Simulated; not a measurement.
Values are calculated unless marked as measured or tabulated.
Trend from Hf+ to Rn+: ionisation energy by Delta-SCF between NIST ground configurations, and size. Level of theory: Dirac Kohn-Sham, BLYP, spin-unpolarised, spherical densities, finite nucleus; open shells fill j = l - 1/2 first; Fermi nuclear charge, rms radius of each element as measured or else 0.836 A^(1/3) + 0.57 fm (a radial shooting solver on a logarithmic mesh with Libxc functionals).

[
 {"species": "Hf+", "configuration": "[Xe] 4f14 5d1 6s2", "IE (eV)": "15.453", "NIST (eV)": "14.61", "kind": "theory", "-e(HOMO) (eV)": "10.830 (5d3/2)", "r at 0.001 e/bohr^3 (bohr)": "4.58"},
 {"species": "Ta+", "configuration": "[Xe] 4f14 5d3 6s1", "IE (eV)": "14.943", "NIST (eV)": "16.2", "kind": "semi-emp.", "-e(HOMO) (eV)": "10.571 (5d3/2)", "r at 0.001 e/bohr^3 (bohr)": "4.38"},
 {"species": "W+", "configuration": "[Xe] 4f14 5d4 6s1", "IE (eV)": "15.614", "NIST (eV)": "16.4", "kind": "semi-emp.", "-e(HOMO) (eV)": "11.806 (5d3/2)", "r at 0.001 e/bohr^3 (bohr)": "4.32"},
 {"species": "Re+", "configuration": "[Xe] 4f14 5d5 6s1", "IE (eV)": "16.281", "NIST (eV)": "16.6", "kind": "semi-emp.", "-e(HOMO) (eV)": "12.233 (5d5/2)", "r at 0.001 e/bohr^3 (bohr)": "4.25"},
 {"species": "Os+", "configuration": "[Xe] 4f14 5d6 6s1", "IE (eV)": "16.899", "NIST (eV)": "17", "kind": "semi-emp.", "-e(HOMO) (eV)": "13.066 (6s1/2)", "r at 0.001 e/bohr^3 (bohr)": "4.18"},
 {"species": "Ir+", "configuration": "[Xe] 4f14 5d7 6s1", "IE (eV)": "17.480", "NIST (eV)": "17.0", "kind": "semi-emp.", "-e(HOMO) (eV)": "13.522 (6s1/2)", "r at 0.001 e/bohr^3 (bohr)": "4.11"},
 {"species": "Pt+", "configuration": "[Xe] 4f14 5d9", "IE (eV)": "19.242", "NIST (eV)": "18.6", "kind": "exp.", "-e(HOMO) (eV)": "13.655 (5d5/2)", "r at 0.001 e/bohr^3 (bohr)": "3.88"},
 {"species": "Au+", "configuration": "[Xe] 4f14 5d10", "IE (eV)": "20.453", "NIST (eV)": "20.20", "kind": "exp.", "-e(HOMO) (eV)": "14.651 (5d5/2)", "r at 0.001 e/bohr^3 (bohr)": "3.81"},
 {"species": "Hg+", "configuration": "[Xe] 4f14 5d10 6s1", "IE (eV)": "19.070", "NIST (eV)": "18.757", "kind": "exp.", "-e(HOMO) (eV)": "14.757 (6s1/2)", "r at 0.001 e/bohr^3 (bohr)": "3.91"},
 {"species": "Tl+", "configuration": "[Hg]", "IE (eV)": "20.806", "NIST (eV)": "20.428", "kind": "exp.", "-e(HOMO) (eV)": "16.293 (6s1/2)", "r at 0.001 e/bohr^3 (bohr)": "3.97"},
 {"species": "Pb+", "configuration": "[Hg] 6p1", "IE (eV)": "14.864", "NIST (eV)": "15.032", "kind": "exp.", "-e(HOMO) (eV)": "10.930 (6p1/2)", "r at 0.001 e/bohr^3 (bohr)": "4.16"},
 {"species": "Bi+", "configuration": "[Hg] 6p2", "IE (eV)": "16.625", "NIST (eV)": "16.703", "kind": "exp.", "-e(HOMO) (eV)": "12.482 (6p1/2)", "r at 0.001 e/bohr^3 (bohr)": "4.23"},
 {"species": "Po+", "configuration": "[Hg] 6p3", "IE (eV)": "15.668", "NIST (eV)": "19", "kind": "semi-emp.", "-e(HOMO) (eV)": "11.735 (6p3/2)", "r at 0.001 e/bohr^3 (bohr)": "4.31"},
 {"species": "At+", "configuration": "[Hg] 6p4", "IE (eV)": "17.297", "NIST (eV)": "17.88", "kind": "semi-emp.", "-e(HOMO) (eV)": "13.167 (6p3/2)", "r at 0.001 e/bohr^3 (bohr)": "4.31"},
 {"species": "Rn+", "configuration": "[Hg] 6p5", "IE (eV)": "18.905", "NIST (eV)": "19.0", "kind": "theory", "-e(HOMO) (eV)": "14.582 (6p3/2)", "r at 0.001 e/bohr^3 (bohr)": "4.28"}
]

Reference values: NIST Atomic Spectra Database (exp. = measured, semi-emp. = semi-empirical, theory = theoretical value adopted there). Spin polarisation and multiplet splitting are left out, so open shells lie too high by an amount that depends on their filling.

Beside tabulated values, note that spin-unpolarised runs miss the spin-polarisation part of the exchange energy of open shells.

Run times: 30 timed runs behind this took 0.21 to 0.25 s of wall time each (median 0.23 s), on one thread (processor not recorded).
